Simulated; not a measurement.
Basis sets compared for the cluster BC5 (the lowest doublet isomer of a short search). Charge 0, multiplicity 2. Geometry PBE-D4/def2-SVP. The program on 4 threads of Intel Xeon Platinum 8488C on a shared host; times are rough, and most runs start from earlier orbitals.

```csv
atom,x (Å),y (Å),z (Å)
B1,0.774,0.692,-0.144
C2,0.189,-1.037,-0.324
C3,-0.297,1.516,0.484
C4,-0.927,0.375,0.465
C5,1.353,-0.571,-0.682
C6,-1.092,-0.975,0.200
```

The structure comes from a short search, and lower isomers may exist.

Binding counts from free atoms (B doublet, C triplet) in the same basis, without a counterpoise term.

```json
{"level": "LDA (SPW92)/def2-TZVP", "functions": "186", "energy (Eh)": "-213.0903", "HOMO (eV)": "-7.01", "LUMO (eV)": "-6.57", "binding per atom (eV)": "6.39", "wall time": "0.9 s"}
{"level": "PBE-D4/def2-SVP", "functions": "84", "energy (Eh)": "-214.6116", "HOMO (eV)": "-6.77", "LUMO (eV)": "-6.14", "binding per atom (eV)": "5.78", "wall time": "0.65 s"}
{"level": "PBE-D4/def2-TZVP (with forces)", "functions": "186", "energy (Eh)": "-214.8401", "HOMO (eV)": "-6.87", "LUMO (eV)": "-6.14", "binding per atom (eV)": "5.67", "wall time": "1.6 s"}
{"level": "PBE0-D4/def2-SVP", "functions": "84", "energy (Eh)": "-214.6062", "HOMO (eV)": "-7.92", "LUMO (eV)": "-5.18", "binding per atom (eV)": "5.50", "wall time": "0.85 s"}
{"level": "PBE0-D4/def2-TZVP", "functions": "186", "energy (Eh)": "-214.8355", "HOMO (eV)": "-7.99", "LUMO (eV)": "-5.13", "binding per atom (eV)": "5.40", "wall time": "2.2 s"}
```

Q: Estimate the rows for LDA (SPW92)/def2-TZVPD, PBE-D4/def2-TZVPD, PBE0-D4/def2-TZVPD.

A: 
| level | functions | energy (Eh) | HOMO (eV) | LUMO (eV) | binding per atom (eV) | wall time |
| --- | --- | --- | --- | --- | --- | --- |
| LDA (SPW92)/def2-TZVPD | 222 | -213.0910 | -7.03 | -6.58 | 6.39 | 1.3 s |
| PBE-D4/def2-TZVPD | 222 | -214.8408 | -6.89 | -6.16 | 5.67 | 2.1 s |
| PBE0-D4/def2-TZVPD | 222 | -214.8359 | -8.00 | -5.14 | 5.40 | 3.2 s |
